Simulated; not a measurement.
One change: `C=[C](S)[GeH3]` becomes `C=C([SiH3])S`.

PBE0-D4/def2-TZVP geometries, multiplicity 1. Each molecule was computed in one conformer, which needn't be the lowest.

Scalar relativity is left out up to krypton.

```tsv
property	`C=[C](S)[GeH3]`
LUMO energy (ωB97M-V/def2-TZVPP) / eV	1.63
size of the dipole moment (B3LYP/def2-TZVPP) / D	0.79
LUMO energy (PBE0/def2-TZVPP) / eV	-0.43
size of the dipole moment (PBE/def2-TZVPP) / D	0.74
HOMO energy (PBE/def2-TZVPP) / eV	-5.58
HOMO–LUMO gap (PBE/def2-TZVPP) / eV	4.21
```

Task: What does the change do to each property? (Estimate.)

Result: the program gave:
```tsv
property	`C=C([SiH3])S`	shift
LUMO energy (ωB97M-V/def2-TZVPP) / eV	1.53	-0.10
size of the dipole moment (B3LYP/def2-TZVPP) / D	1.11	0.32
LUMO energy (PBE0/def2-TZVPP) / eV	-0.55	-0.12
size of the dipole moment (PBE/def2-TZVPP) / D	1.08	0.34
HOMO energy (PBE/def2-TZVPP) / eV	-5.62	-0.04
HOMO–LUMO gap (PBE/def2-TZVPP) / eV	4.13	-0.08
```

Dipoles are sizes alone; their direction can turn.

B3LYP here is the variant with VWN-RPA as its local correlation; programs differ in this.

Positive LUMOs are unbound, so they and the gaps depend on the basis.

Wall-clock times of runs on species here (10 atoms): PBE0-D4/def2-TZVPP single point (2 runs), 2.9 to 4.2 s each on 2 to 4 threads; PBE0-D4/def2-TZVP vibrational analysis, 2.9 min on 2 threads. The processor was Arm Neoverse V2. The hosts were shared, so the times are rough. The program was a development build.
